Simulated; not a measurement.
A set of 12 reactions (group exchange), with CCSD(T)/CBS values in kJ/mol:

```
                                                                                   reaction      ΔE
                                     `C[B](C)[AlH2]` + `NCNCN` → `CB(C)CN` + `NC[NH][AlH2]`  -191.2
`[SiH3][GeH2][SiH2][SiH2][GeH3]` + `F[SiH3]` → `F[SiH2][GeH2][SiH3]` + `[SiH3][SiH2][GeH3]`    19.0
                                          `BS[SiH2]C` + `O[SiH3]` → `C[SiH2][SiH2]O` + `BS`    64.1
                             `CC(C)[NH][AlH][Cl]` + `CCCl` → `Cl[CH2][AlH][Cl]` + `CNC(C)C`   134.2
                                                               `BCCO` + BH₃ → `BCB` + CH₃OH   -58.0
                                                    `FC[Se][SiH3]` + BH₃ → `B[Se]CF` + SiH₄   -43.5
                                  `N=[C](N)[InH2]` + `NB(O)F` → `O[B](F)[InH2]` + `N=C(N)N`   112.3
                                            `FC[Se][SiH3]` + CH₃NH₂ → `NC[Se][SiH3]` + `CF`   -10.3
                                         `C#[C][SnH2][Cl]` + BH₃ → `[BH2][SnH2][C]#C` + HCl    94.8
                                       `CNB(F)[SiH2]Cl` + CH₃OH → `OCB(F)[SiH2]Cl` + CH₃NH₂   153.2
                                          `O[Si](F)(F)[SiH3]` + CH₄ → `C[Si](O)(F)F` + SiH₄   -20.2
                                                      `BB1CN1` + SiH₄ → `[SiH3]B1CN1` + BH₃     7.3
```

Gas-phase electronic energies from the program, PBE0-D4/def2-TZVP geometries. CBS: MP2 limit from def2 TZ/QZ plus the TZ coupled-cluster correction, frozen cores. This one scheme is used for every species. DFT in def2-TZVPP. def2 core potentials past Kr. For Ge, In, Se, Sn outer-core shells are correlated without core-valence functions, which leaves a few kJ/mol of doubt a bond. Scalar relativity is left out up to krypton. One conformer a species, not always the lowest. Close contacts that the SMILES don't draw, and that count in the energies: Al···Cl 2.46 Å in `Cl[CH2][AlH][Cl]`.

**Question.** Give the mean, mean absolute and largest difference (level minus CCSD(T)/CBS, kJ/mol) for: PBE-D4, r2SCAN-D4, PBE0-D4, B2PLYP, PBE, r2SCAN, PBE0, MP2/def2-TZVPP, SCS-MP2/def2-TZVPP, HF/def2-QZVPP, MP2/def2-QZVPP, HF/CBS(def2), MP2/CBS(def2), CCSD/CBS(def2). (Estimate.)

**Answer.** The calculation gave: 
```json
{"level": "PBE-D4", "mean": "-2.9", "mean absolute": "9.8", "largest": "-16.3"}
{"level": "r2SCAN-D4", "mean": "-1.6", "mean absolute": "4.6", "largest": "10.9"}
{"level": "PBE0-D4", "mean": "-1.8", "mean absolute": "6.1", "largest": "-13.3"}
{"level": "B2PLYP", "mean": "-0.1", "mean absolute": "3.1", "largest": "-7.4"}
{"level": "PBE", "mean": "-3.4", "mean absolute": "11.3", "largest": "-17.1"}
{"level": "r2SCAN", "mean": "-1.8", "mean absolute": "5.0", "largest": "11.4"}
{"level": "PBE0", "mean": "-2.3", "mean absolute": "7.5", "largest": "-14.2"}
{"level": "MP2/def2-TZVPP", "mean": "0.0", "mean absolute": "3.8", "largest": "-9.1"}
{"level": "SCS-MP2/def2-TZVPP", "mean": "0.8", "mean absolute": "3.4", "largest": "6.8"}
{"level": "HF/def2-QZVPP", "mean": "4.2", "mean absolute": "8.8", "largest": "24.0"}
{"level": "MP2/def2-QZVPP", "mean": "0.9", "mean absolute": "4.5", "largest": "-10.8"}
{"level": "HF/CBS(def2)", "mean": "4.2", "mean absolute": "8.9", "largest": "24.2"}
{"level": "MP2/CBS(def2)", "mean": "1.4", "mean absolute": "4.9", "largest": "-11.3"}
{"level": "CCSD/CBS(def2)", "mean": "0.3", "mean absolute": "1.2", "largest": "3.1"}
```

The largest T1 diagnostic in the set is 0.015, for `N=[C](N)[InH2]` (customary mark 0.02).

CCSD(T)/CBS is a level of theory with its own doubt, and the functionals carry their triple-zeta basis error, so these figures describe this set and don't rank the functionals.

Wall times of runs on species here (2 to 17 atoms): PBE-D4/def2-TZVPP single point (40 runs), 0.25 to 23 s each on 2 to 4 threads, plus one NVIDIA H100 GPU for 3 of the runs; PBE0-D4/def2-TZVPP single point (40 runs), 0.2 to 8.5 s each on 2 to 4 threads, plus one NVIDIA H100 GPU for 3 of the runs; CCSD(T)/def2-QZVPP single point (10 runs), 0.95 to 87 s each on 2 threads, plus one NVIDIA H100 GPU for 2 of the runs; MP2/def2-QZVPP single point (30 runs), 4.3 to 36 s each on 2 to 4 threads, plus one NVIDIA H100 GPU for 3 of the runs; CCSD(T)/def2-TZVPP single point (40 runs), 0.25 s to 13 min each on 2 to 4 threads, plus one NVIDIA H100 GPU for 5 of the runs; PBE0-D4/def2-TZVP vibrational analysis (34 runs), 1.5 s to 3.7 min each on 2 to 4 threads, plus one NVIDIA H100 GPU for one of the runs. They ran on various AMD EPYC, Arm Neoverse and Intel Xeon processors (where recorded). Some hosts and some GPUs were shared, and the program was a development build.
